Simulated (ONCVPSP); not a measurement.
# Before and after: ONCV potential for Rn (Z = 86)

ONCVPSP 4.0.1 input, shortened (lines: element, Z, core and valence counts, functional; n l f; lmax; l rc ep ncon nbas qcut; lloc lpopt rc5 dvloc0; l nproj debl; icmod fcfact rcfact), PBE, scalar-relativistic:

```
  Rn 86.00   10    5        4      upf
    1    0    2.00
    2    0    2.00
    2    1    6.00
    3    0    2.00
    3    1    6.00
    3    2   10.00
    4    0    2.00
    4    1    6.00
    4    2   10.00
    4    3   14.00
    5    0    2.00
    5    1    6.00
    5    2   10.00
    6    0    2.00
    6    1    6.00
    2
    0    1.30    0.00    4    7    9.60
    1    1.40    0.00    3    6   11.50
    2    1.05    0.00    3    6   10.30
    2    5    1.05    0.00
    0    2    2.70
    1    2    3.90
    2    0    2.00
    0    0.00    0.00
```

All-electron outer shells of the reference configuration (PBE, scalar-relativistic, ld1.x):

| shell | level (eV) | outermost node (bohr) | outermost maximum (bohr) |
| --- | --- | --- | --- |
| 4d | -519.33 | 0.18 | 0.36 |
| 4f | -216.66 | – | 0.32 |
| 5s | -201.65 | 0.42 | 0.72 |
| 5p | -127.78 | 0.45 | 0.81 |
| 5d | -46.27 | 0.48 | 0.94 |
| 6s | -21.88 | 0.90 | 1.64 |
| 6p | -7.71 | 1.04 | 2.06 |

Change: d: nproj 1; local potential polynomial inside 0.80 bohr (lpopt 5, dvloc0 0 Ha).

Cutoffs: the cutoffs (Ha) at which the residual kinetic energy of the hardest occupied pseudo-wave falls to 1 and 0.1 mHa per electron; they do not see the model core or the augmentation charge, which bear on the density cutoff. Errors are all-electron minus pseudo energies relative to the spin-unpolarised reference configuration.

Question: What does the change do?

Answer: The potential gets neither clearly harder nor softer (39 Ha and 55 Ha → 39 Ha and 55 Ha); a bound ghost appears in s, which as a rule spoils a file; of the 4 tests that both files solve, the error grows in 1 and shrinks in 0 by more than 15 % and 0.3 meV (median size 21.7 → 23.2 meV). In the separable form a ghost depends on how the local part lies against the semilocal potential of the channel, so the choice of the local part can create or remove one.

| quantity | base | changed |
| --- | --- | --- |
| cutoff, loose | 39 Ha | 39 Ha |
| cutoff, tight | 55 Ha | 55 Ha |
| bound ghosts | none | s |
| GHOST(+) flags under 300 eV | none | none |
| error for 5s2 5p6 5d10 6s2 6p5, meV [ΔE 11.75 eV] | -4.5 | -5.4 |
| error for 5s2 5p6 5d10 6s2 6p4, meV [ΔE 32.13 eV] | -14 | -15 |
| error for 5s2 5p6 5d10 6s2 6p3, meV [ΔE 61.84 eV] | -29 | -31 |
| error for 5s2 5p5 5d10 6s2 6p6, meV [ΔE 135.83 eV] | -238 | -219 |
| s: phases at 1.32 bohr within 0.05 rad from the reference energy up to (Ha; the scan ends near 5) | to the end of the scan | to the end of the scan |
| p: phases at 1.42 bohr within 0.05 rad from the reference energy up to (Ha; the scan ends near 5) | to the end of the scan | to the end of the scan |
| d: phases at 1.07 bohr within 0.05 rad from the reference energy up to (Ha; the scan ends near 5) | to the end of the scan | 4.3 |

 A true bound ghost makes a file unfit for plane-wave use even where its test errors are small: the radial tests pick states by their node count and pass the ghost by.

Time and hardware: of two timed runs behind this, the shorter took 3.5 s of wall time and the longer 3.6 s, on one thread (processor not recorded).
